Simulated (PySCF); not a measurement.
**Distorted geometries of [Ra(NH3)2]2+**

[Ra(NH3)2]2+ (singlet). PySCF 2.14.0, RKS B3LYP, Ra CRENBL with ECP78, N def2-SVP, H def2-SVP; non-relativistic Hamiltonian with scalar-relativistic core potentials where named; density fitting; no spin-orbit coupling. Relaxed geometry:

```xyz
9

Ra   -0.1967   -1.5100   -0.0002
N     0.0320    0.2228    2.3083
H     0.8666    0.8243    2.3350
H    -0.7423    0.8879    2.4385
H     0.0699   -0.2727    3.2102
N     0.0273    0.2227   -2.3082
H     0.8884    0.1060   -2.8605
H    -0.7177    0.1020   -3.0082
H     0.0073    1.2333   -2.1148
```

Q: Order these distorted geometries by energy above the relaxed one, lowest first.
A.
```xyz
9

Ra   -0.3690   -1.5404   -0.1279
N     0.0638    0.1239    2.2464
H     1.1282    0.4596    2.7220
H    -0.7946    0.9860    2.5974
H    -0.1039   -0.2516    3.1328
N     0.0989    0.2202   -2.3784
H     0.9649    0.1691   -2.8468
H    -0.9817    0.2627   -3.0457
H     0.2283    1.3868   -2.2997
```
B.
```xyz
9

Ra   -0.1883   -1.5930    0.0493
N    -0.1036    0.3086    2.4191
H     0.9263    0.8655    2.4944
H    -0.9618    0.8873    2.5107
H     0.0888   -0.3713    3.1972
N     0.1109    0.4139   -2.3174
H     1.1456   -0.0130   -2.9979
H    -0.7235    0.2184   -3.1191
H    -0.0596    1.0999   -2.2364
```
C.
```xyz
9

Ra   -0.1444   -1.4895    0.0381
N     0.0107    0.2270    2.2759
H     0.8361    0.7938    2.3441
H    -0.7525    0.8815    2.4316
H     0.0899   -0.2412    3.2451
N     0.0481    0.2355   -2.3283
H     0.8473    0.1139   -2.8856
H    -0.7076    0.0583   -3.0041
H     0.0070    1.2371   -2.1167
```

A: C (0.16 eV), A (3.22 eV), B (6.95 eV).

Q: Which forces (eV/Å) act in the one that lies 0.16 eV up?

A: 
```
Ra  -0.01 -0.10 -0.27
N   -0.12 -1.61  1.99
H    0.93  0.93 -0.28
H   -0.38  0.40  0.00
H   -0.40  0.43 -1.53
N   -1.83 -0.24  1.26
H    1.98 -0.15 -1.12
H   -0.13  0.22  0.11
H   -0.04  0.12 -0.17
```
Forces carry noise of the integration grid, about 0.01 to 0.03 eV/Å.

Run times: 4 timed runs behind this (inputs of 9 atoms) took 3.5 to 72 s of wall time each, on 2 threads of Intel Xeon Platinum 8375C (Ice Lake). The hosts were shared with other jobs.
